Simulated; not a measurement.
The same ligand exchange along the group Al, Ga, In.

Program: an electronic-structure code. Geometries: PBE0-D4/def2-TZVP. ΔE: electronic, gas phase. CCSD(T)/CBS is the MP2 limit (def2-TZVPP, def2-QZVPP) plus CCSD(T) − MP2 in def2-TZVPP, frozen cores. This one scheme is used for every species. Functionals use def2-TZVPP. Elements past krypton have def2 core potentials. For Ga, In outer-core shells are correlated without core-valence functions, which leaves a few kJ/mol of doubt a bond. Scalar relativity is left out up to krypton. One conformer a species, not always the lowest.

```csv
reaction,ωB97M-V (eV),ωB97X-V (eV),LDA (SPW92) (eV),CCSD(T)/def2-SVP (eV),CCSD(T)/CBS(def2) (eV)
`[AlH2][SiH3]` + `CCSS` → `CCSS[SiH3]` + `[AlH3]`,-0.58,-0.51,-0.40,-0.49,-0.55
`[SiH3][GaH2]` + `CCSS` → `CCSS[SiH3]` + `[GaH3]`,-0.43,-0.40,-0.33,-0.38,-0.41
`[SiH3][InH2]` + `CCSS` → `CCSS[SiH3]` + `[InH3]`,-0.30,-0.28,-0.22,-0.23,-0.27
```

Largest T1 diagnostic: 0.014, for `[InH3]`.

Wall times of runs on species here: PBE0-D4/def2-TZVP vibrational analysis (8 runs), 6 s to 9.5 min each. They ran on 2 to 4 threads of Arm Neoverse V1 or Intel Xeon at 2.5 GHz (where recorded). Some shared hosts; development build.
